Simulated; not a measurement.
Ionisation of the dubnium ion Db+, [Rn] 5f14 6d2 7s2, to [Rn] 5f14 6d2 7s1 as the strength of local exchange is varied. Method: Dirac Kohn-Sham, Slater X-alpha exchange (alpha = 2/3 is LDA exchange), no correlation, spin-unpolarised, spherical densities, finite nucleus; open shells are shared between the two j in proportion to 2j + 1; Fermi nuclear charge, rms radius 5.96 fm (estimated from 0.836 A^(1/3) + 0.57 fm); computed with a radial shooting solver on a logarithmic mesh with Libxc functionals.

alpha = 0.573: E(Db+) (hartree) -39606.1991; exchange (hartree) -502.7149; IE (eV) 15.365; -e of the level emptied (eV) 11.793 (7s1/2); <r> of it (bohr) 2.979
alpha = 0.667: E(Db+) (hartree) -39688.7593; exchange (hartree) -586.4673; IE (eV) 16.146; -e of the level emptied (eV) 12.529 (7s1/2); <r> of it (bohr) 2.928
alpha = 0.699: E(Db+) (hartree) -39716.9061; exchange (hartree) -615.0610; IE (eV) 16.417; -e of the level emptied (eV) 12.786 (7s1/2); <r> of it (bohr) 2.911
alpha = 0.757: E(Db+) (hartree) -39767.9756; exchange (hartree) -666.9935; IE (eV) 16.913; -e of the level emptied (eV) 13.258 (7s1/2); <r> of it (bohr) 2.880
alpha = 0.781: E(Db+) (hartree) -39789.1279; exchange (hartree) -688.5229; IE (eV) 17.121; -e of the level emptied (eV) 13.456 (7s1/2); <r> of it (bohr) 2.867
alpha = 0.792: E(Db+) (hartree) -39798.8266; exchange (hartree) -698.3984; IE (eV) 17.217; -e of the level emptied (eV) 13.547 (7s1/2); <r> of it (bohr) 2.862
alpha = 0.798: E(Db+) (hartree) -39804.1179; exchange (hartree) -703.7871; IE (eV) 17.269; -e of the level emptied (eV) 13.597 (7s1/2); <r> of it (bohr) 2.859

NIST Atomic Spectra Database: 14 +/- 1.6 eV (theoretical). The central value is not met in this range of alpha. Spin polarisation and multiplet splitting are left out, so open shells lie too high by an amount that depends on their filling. Sharing an open shell by 2j + 1 raises it above the true ground level by a part of the spin-orbit splitting, which enters the differences from NIST.

Beside tabulated values, note that spin-unpolarised runs miss the spin-polarisation part of the exchange energy of open shells.

Cost: 14 timed runs behind this took 0.15 to 0.17 s of wall time each (median 0.15 s), on one thread (processor not recorded).
